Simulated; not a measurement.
The numbers below are computed, except where a source is named.
Species: Th. Configuration: [Rn] 6d2 7s2.

Code: a radial shooting solver on a logarithmic mesh with Libxc functionals. Model: Dirac Kohn-Sham, PBE, spin-unpolarised, spherical densities, finite nucleus; open shells are shared between the two j in proportion to 2j + 1; Fermi nuclear charge, rms radius 5.7848 fm.

Energy parts (eV):
part                       energy
total                  -721703.57
kinetic                 872722.35
electron-nucleus      -1852093.08
Hartree                 270165.54
exchange-correlation    -12498.38

Orbitals (lengths in bohr, moments of r in powers of bohr; <r^-3> diverges for s and p1/2):
| orbital | occ. | eigenvalue (eV) | <r^2> | <r^-3> | small-component weight |
|---|---|---|---|---|---|
| 1s1/2 | 2 | -109664.2 | 0.0002787 | - | 1.21e-01 |
| 2s1/2 | 2 | -20315.14 | 0.004121 | - | 2.84e-02 |
| 2p1/2 | 2 | -19593.14 | 0.002849 | - | 2.85e-02 |
| 2p3/2 | 4 | -16160.59 | 0.004017 | 32620 | 2.43e-02 |
| 3s1/2 | 2 | -5090.620 | 0.02664 | - | 9.71e-03 |
| 3p1/2 | 2 | -4758.554 | 0.02397 | - | 9.67e-03 |
| 3p3/2 | 4 | -3972.421 | 0.03013 | 8014 | 8.44e-03 |
| 3d3/2 | 4 | -3435.540 | 0.02268 | 1422 | 8.33e-03 |
| 3d5/2 | 6 | -3274.184 | 0.02432 | 1108 | 8.02e-03 |
| 4s1/2 | 2 | -1279.510 | 0.1243 | - | 3.49e-03 |
| 4p1/2 | 2 | -1130.162 | 0.1243 | - | 3.39e-03 |
| 4p3/2 | 4 | -927.5693 | 0.1525 | 2086 | 2.92e-03 |
| 4d3/2 | 4 | -686.6460 | 0.1530 | 345.1 | 2.71e-03 |
| 4d5/2 | 6 | -649.1633 | 0.1621 | 261.9 | 2.59e-03 |
| 4f5/2 | 6 | -333.1959 | 0.1589 | 63.48 | 2.25e-03 |
| 4f7/2 | 8 | -323.6406 | 0.1635 | 59.57 | 2.20e-03 |
| 5s1/2 | 2 | -281.5409 | 0.5453 | - | 1.09e-03 |
| 5p1/2 | 2 | -224.5805 | 0.5965 | - | 9.98e-04 |
| 5p3/2 | 4 | -178.1858 | 0.7322 | 475.9 | 8.41e-04 |
| 5d3/2 | 4 | -94.4984 | 0.9480 | 64.01 | 6.56e-04 |
| 5d5/2 | 6 | -87.6657 | 1.008 | 47.98 | 6.22e-04 |
| 6s1/2 | 2 | -45.5614 | 2.642 | - | 2.67e-04 |
| 6p1/2 | 2 | -29.1431 | 3.323 | - | 2.13e-04 |
| 6p3/2 | 4 | -21.3210 | 4.261 | 77.63 | 1.68e-04 |
| 7s1/2 | 2 | -4.4129 | 18.71 | - | 3.74e-05 |
| 6d3/2 | 0.8 | -3.4034 | 11.02 | 5.054 | 6.86e-05 |
| 6d5/2 | 1.2 | -2.8835 | 12.36 | 3.560 | 6.13e-05 |

The highest occupied level is 6d5/2 at -2.884 eV. For comparison, the ionisation energy in NIST's Atomic Spectra Database is 6.307 eV (measured). In exact Kohn-Sham theory the highest level is minus the ionisation energy, but local and semilocal functionals leave it too shallow, through self-interaction and a potential that decays too fast; potentials with the right tail come closer. The electron density at the nucleus is 5.217e+06 e/bohr^3. The density falls to 0.001 e/bohr^3 at r = 5.47 bohr. Summed over all electrons, <r^2> = 110.5 bohr^2, which gives a Langevin (diamagnetic) susceptibility term of -87.5 x 10^-6 cm^3/mol.

Beside tabulated values, note that spin-unpolarised runs miss the spin-polarisation part of the exchange energy of open shells.

The run behind this took 0.18 s (wall time) on one thread (processor not recorded).
